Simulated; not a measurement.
Q: All-electron atom: Mt I in [Rn] 5f14 6d7 7s1 7p1 (a chosen configuration; the ground configuration is not known). Method: Dirac Kohn-Sham, RPBE, spin-unpolarised, spherical densities, finite nucleus; open shells fill j = l - 1/2 first; Fermi nuclear charge, rms radius 6.02 fm (estimated from 0.836 A^(1/3) + 0.57 fm); computed with a radial shooting solver on a logarithmic mesh with Libxc functionals.

Spin-orbit splittings of the eigenvalues, e(l+1/2) - e(l-1/2), with zeta = 2 splitting/(2l+1) and mean radii in bohr:

shell  occ.  splitting (eV)  zeta (eV)  <r> j=l-1/2  <r> j=l+1/2
2p        6            9295       6197      0.03319      0.04605
3p        6            2233       1489       0.1038       0.1267
3d       10           394.8      157.9       0.1082       0.1145
4p        6           628.9      419.2       0.2364       0.2785
4d       10           104.5      41.82       0.2703       0.2817
4f       14           30.39      8.683       0.2615       0.2669
5p        6           175.5      117.0       0.4886       0.5731
5d       10           25.23      10.09       0.6109       0.6372
5f       14           4.909      1.403       0.7681       0.7877
6p        6           33.35      22.23        1.082        1.329
6d        7           2.227     0.8909        1.876        2.051
7p        1               ?          ?        3.597        5.276

Estimate the 7p splitting.

A: 1.807 eV (zeta = 1.205 eV).

The run behind this took 0.32 s of wall time on one thread (processor not recorded).
